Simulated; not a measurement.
Species: Ti4+. Configuration: [Ar] (the NIST ground configuration). Method: scalar-relativistic Kohn-Sham, PBE, spin-unpolarised, spherical densities, finite nucleus; Fermi nuclear charge, rms radius 3.5921 fm; computed with a radial shooting solver on a logarithmic mesh with Libxc functionals.

Normalised radial functions P(r) = r R(r), r in bohr:

r              2s       4s
0.007306   0.3805   0.0642
0.008303   0.4219   0.0712
0.009437   0.4663   0.0787
0.01073    0.5134   0.0866
0.01219    0.5628   0.0949
0.01385    0.6139   0.1035
0.01575    0.6656   0.1122
0.0179     0.7168   0.1207
0.02034    0.7658   0.1288
0.02312    0.8103   0.1362
0.02628    0.8479   0.1422
0.02986    0.8753   0.1465
0.03394    0.8887   0.1483
0.03858    0.8840   0.1469
0.04384    0.8566   0.1415
0.05023    0.7973   0.1304
0.05709    0.7084   0.1141
0.06489    0.5833   0.0915
0.07375    0.4197   0.0621
0.08382    0.2168   0.0260
0.09526   -0.0230  -0.0163
0.1083    -0.2941  -0.0633
0.1231    -0.5868  -0.1130
0.1399    -0.8875  -0.1620
0.159     -1.1783  -0.2061
0.1807    -1.4390  -0.2404
0.2053    -1.6486  -0.2592
0.2334    -1.7878  -0.2573
0.2652    -1.8426  -0.2303
0.3015    -1.8069  -0.1760
0.3426    -1.6844  -0.0951
0.3925    -1.4751   0.0148
0.4461    -1.2283   0.1311
0.5071    -0.9623   0.2463
0.5763    -0.7060   0.3444
0.655     -0.4823   0.4083
0.7444    -0.3042   0.4220
0.8461    -0.1756   0.3748
0.9616    -0.0918   0.2641
1.093     -0.0429   0.0977
1.242     -0.0177  -0.1065
1.412     -0.0064  -0.3225
1.605     -0.0020  -0.5203
1.824     -0.0005  -0.6718
2.073     -0.0001  -0.7546
2.356     0.0000  -0.7574
2.677     0.0000  -0.6848
3.068     0.0000  -0.5498
3.486     0.0000  -0.4014
3.963     0.0000  -0.2625
4.504     0.0000  -0.1525
5.119     0.0000  -0.0778
5.818     0.0000  -0.0344
6.612     0.0000  -0.0129
7.515     0.0000  -0.0040

2s: eigenvalue -592.57 eV, 1 radial node at r = 0.0942 bohr, <r> = 0.325 bohr, 90 % of the charge inside 0.505 bohr. 4s (empty): eigenvalue -37.249 eV, 3 radial nodes at r = 0.0909, 0.386, 1.16 bohr, <r> = 2.38 bohr, 90 % of the charge inside 3.40 bohr.

Timing: the run behind this needed 0.06 s (wall time) on one thread (processor not recorded).
